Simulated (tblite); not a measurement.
Compound: C₇H₁₅NSi.
Numbering: `[CH:1]#[C:2][C@@:3]([CH3:4])([SiH2:5][CH3:6])[N:7]([CH3:8])[CH3:9]` (hydrogens: H10 on C1; H11, H12, H13 on C4; H14, H15 on Si5; H16, H17, H18 on C6; H19, H20, H21 on C8; H22, H23, H24 on C9)

A start from a force field or distance geometry was refined with GFN2-xTB geometry optimisation, gas phase in tblite 0.8.0. Values at the start:

```tsv
coordinate	start
C1≡C2	1.195 Å
C1–H10	1.064 Å
C2–C3	1.500 Å
C3–C4	1.541 Å
C3–Si5	2.033 Å
C3–N7	1.507 Å
C4–H11	1.104 Å
Si5–C6	1.850 Å
Si5–H14	1.493 Å
Si5–H15	1.500 Å
C6–H16	1.096 Å
N7–C8	1.465 Å
C8–H19	1.086 Å
C8–H21	1.101 Å
C1–C2–C3	178.3°
C2–C3–Si5	108.7°
C3–Si5–C6	109.5°
C3–N7–C8	114.9°
C4–C3–Si5	106.2°
C4–C3–N7	112.9°
Si5–C3–N7	107.7°
C8–N7–C9	108.9°
C2–C3–Si5–C6	175°
C2–C3–N7–C8	-46°
```

Task: How do these coordinates change at the GFN2-xTB level?

Result: 
| coordinate | GFN2-xTB (Å or °) | change |
| --- | --- | --- |
| C3–Si5 | 1.939 | -0.094 |
| C2–C3 | 1.453 | -0.047 |
| Si5–C6 | 1.895 | +0.045 |
| C3–N7 | 1.475 | -0.032 |
| Si5–H15 | 1.469 | -0.031 |
| Si5–H14 | 1.470 | -0.023 |
| N7–C8 | 1.448 | -0.017 |
| C4–H11 | 1.089 | -0.015 |
| C1–H10 | 1.050 | -0.014 |
| C6–H16 | 1.085 | -0.011 |
| C3–C4 | 1.536 | -0.005 |
| C1≡C2 | 1.198 | +0.003 |
| C8–H19 | 1.088 | +0.002 |
| C8–H21 | 1.100 | -0.001 |
| C4–C3–N7 | 110.4 | -2.5 |
| C3–N7–C8 | 112.6 | -2.3 |
| C1–C2–C3 | 176.6 | -1.7 |
| Si5–C3–N7 | 109.4 | +1.7 |
| C3–Si5–C6 | 108.2 | -1.3 |
| C4–C3–Si5 | 107.5 | +1.3 |
| C8–N7–C9 | 109.8 | +0.9 |
| C2–C3–Si5 | 109.3 | +0.6 |
| C2–C3–N7–C8 | -57 | -11 |
| C2–C3–Si5–C6 | 167 | -8 |

The energy falls by 26.7 kJ/mol over 108 L-BFGS steps, the largest force on an atom goes from 1.86 to 0.005 eV/Å, and the atoms move by 0.225 Å rms after alignment. The bond that changes most is C3–Si5 (sp3 carbon bound to nitrogen to SiH2 silicon), which shortens by 0.094 Å. Bonds longer at the end by more than 0.005 Å: 2 of 23; shorter: 16. Among the dihedrals that turn most is H15–Si5–C6–H18, from 60° to 75°. Rotational constants go from 1540, 1090, 922.7 to 1631, 1144, 975.3 MHz.

The run took 1.8 s wall on Arm Neoverse N1, one thread, on a shared host.

Its GFN2-xTB frequencies are all real (lowest 49 cm⁻¹). The numbers are those of one conformer.

These are computed values.
